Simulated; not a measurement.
Program: an electronic-structure code. Geometries: PBE0-D4/def2-TZVP. ΔE: electronic, gas phase. CCSD(T)/CBS is the MP2 limit (def2-TZVPP, def2-QZVPP) plus CCSD(T) − MP2 in def2-TZVPP, frozen cores. Functionals use def2-TZVPP. Each species was taken in one conformer, which may not be the lowest.

`O[SiH2]/C=C\[SiH2]O` + `[CH3][AlH][OH]` → `[CH3][AlH][O][SiH2]O` + `C=C[SiH2]O`  (ligand exchange at the Si–C bond)

```
               species  B2PLYP energy (Eh)
 `O[SiH2]/C=C\[SiH2]O`          -810.24215
      `[CH3][AlH][OH]`          -358.67955
`[CH3][AlH][O][SiH2]O`          -724.58045
          `C=C[SiH2]O`          -444.39096
```

Question: Work out ΔE.

Answer: ΔE = (-724.58045) + (-444.39096) − (-810.24215) − (-358.67955) = -0.04971 Eh = -130.5 kJ/mol. CCSD(T)/CBS gives -125.8 kJ/mol.

Largest T1 diagnostic among the species: 0.012.

In def2-TZVPP, CCSD(T) changes the Hartree–Fock value by +35.2 kJ/mol (the triples alone add +6.0 kJ/mol) and MP2 changes it by +34.8 kJ/mol. From PBE to PBE0 (25 % exact exchange), in def2-TZVPP and without D4, ΔE moves by −9.1 kJ/mol.

Wall-clock times of runs on species here: PBE0-D4/def2-TZVP vibrational analysis (3 runs), 98 s to 4 min each. They ran on 2 to 4 threads of Arm Neoverse V2 (where recorded). Some shared hosts; development build.
